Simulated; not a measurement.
Two structures of C2H6BFO, closed shell, reached by relaxing down either side of one saddle point (PBE0-D4/def2-TZVP). Energies are electronic, without zero-point energy. Basis: def2-TZVPP and def2-QZVPP; cores frozen in the correlated methods. Extrapolation: Hartree–Fock as exp(−7.88 √X), correlation as X^−2.97. First:

```json
{"atom": "B1", "x (Å)": "-0.3105", "y (Å)": "0.2248", "z (Å)": "-0.3569"}
{"atom": "O2", "x (Å)": "0.4310", "y (Å)": "-0.2511", "z (Å)": "0.6634"}
{"atom": "C3", "x (Å)": "1.3592", "y (Å)": "-1.3054", "z (Å)": "0.4748"}
{"atom": "C4", "x (Å)": "-1.3374", "y (Å)": "1.3813", "z (Å)": "-0.1533"}
{"atom": "H5", "x (Å)": "-1.3662", "y (Å)": "1.7356", "z (Å)": "0.8768"}
{"atom": "F6", "x (Å)": "-0.1511", "y (Å)": "-0.3166", "z (Å)": "-1.5749"}
{"atom": "H7", "x (Å)": "1.9619", "y (Å)": "-1.1537", "z (Å)": "-0.4231"}
{"atom": "H8", "x (Å)": "0.8406", "y (Å)": "-2.2635", "z (Å)": "0.3916"}
{"atom": "H9", "x (Å)": "2.0105", "y (Å)": "-1.3284", "z (Å)": "1.3480"}
{"atom": "H10", "x (Å)": "-1.0963", "y (Å)": "2.2245", "z (Å)": "-0.8078"}
{"atom": "H11", "x (Å)": "-2.3415", "y (Å)": "1.0525", "z (Å)": "-0.4386"}
```

Second:

```csv
atom,x (Å),y (Å),z (Å)
B1,-0.2042,0.6872,-0.7589
O2,0.6136,0.2065,0.5076
C3,1.0607,-1.1682,0.5225
C4,-1.5182,1.1389,-0.4937
H5,0.0327,0.3982,1.2559
F6,0.6175,0.5136,-1.8059
H7,1.6778,-1.2901,-0.3626
H8,0.1978,-1.8338,0.4799
H9,1.6501,-1.3280,1.4235
H10,-2.1593,1.5496,-1.2643
H11,-1.9684,1.1263,0.4960
```

(1) Which bonds change from the first to the second?

(2) Give the saddle point's structure and its height above each. (To be estimated.)

T1 diagnostic: at most 0.013. The start structure is not quite a true minimum (one mode of 30i cm⁻¹).

## Answers

(1) C₂H₆BFO ([CH3][O][B]([CH3])[F]) → CH₂BF ([CH2][B][F]) + CH₄O ([CH3][OH]) (still joined by a long B–O bond); bonds formed: O2–H5; bonds broken: C4–H5; bonds weakened to dative contacts: B1–O2.

(2) By the calculation: 3.721 eV above the first and 0.629 eV above the second (CCSD(T) at an estimated basis limit (MP2 extrapolated from triple and quadruple zeta, plus CCSD(T) − MP2 in triple zeta)).
```json
{"atom": "B1", "x (Å)": "-0.0447", "y (Å)": "0.7003", "z (Å)": "-0.8721"}
{"atom": "O2", "x (Å)": "0.7390", "y (Å)": "0.2230", "z (Å)": "0.3481"}
{"atom": "C3", "x (Å)": "0.9643", "y (Å)": "-1.1690", "z (Å)": "0.5970"}
{"atom": "C4", "x (Å)": "-1.3648", "y (Å)": "1.0160", "z (Å)": "-0.3562"}
{"atom": "H5", "x (Å)": "-0.1737", "y (Å)": "0.7980", "z (Å)": "0.7242"}
{"atom": "F6", "x (Å)": "0.6937", "y (Å)": "0.9100", "z (Å)": "-1.9492"}
{"atom": "H7", "x (Å)": "1.5415", "y (Å)": "-1.5721", "z (Å)": "-0.2354"}
{"atom": "H8", "x (Å)": "0.0136", "y (Å)": "-1.6991", "z (Å)": "0.6810"}
{"atom": "H9", "x (Å)": "1.5325", "y (Å)": "-1.2650", "z (Å)": "1.5209"}
{"atom": "H10", "x (Å)": "-2.0522", "y (Å)": "1.7253", "z (Å)": "-0.8018"}
{"atom": "H11", "x (Å)": "-1.8489", "y (Å)": "0.3327", "z (Å)": "0.3434"}
```

Labels in which every atom is bracketed show which atoms are joined, not bond orders.

For scale, one of the runs: CCSD(T)/def2-TZVPP, 239 basis functions, launched by `dft run in.yaml --threads 4 --pin off --events-out ev --progress --plain --max-ram 9574MiB`. The run took 2.2 min on 4 CPU threads of an Arm Neoverse V2 (shared host), with 4.9 GiB of host memory at its peak.
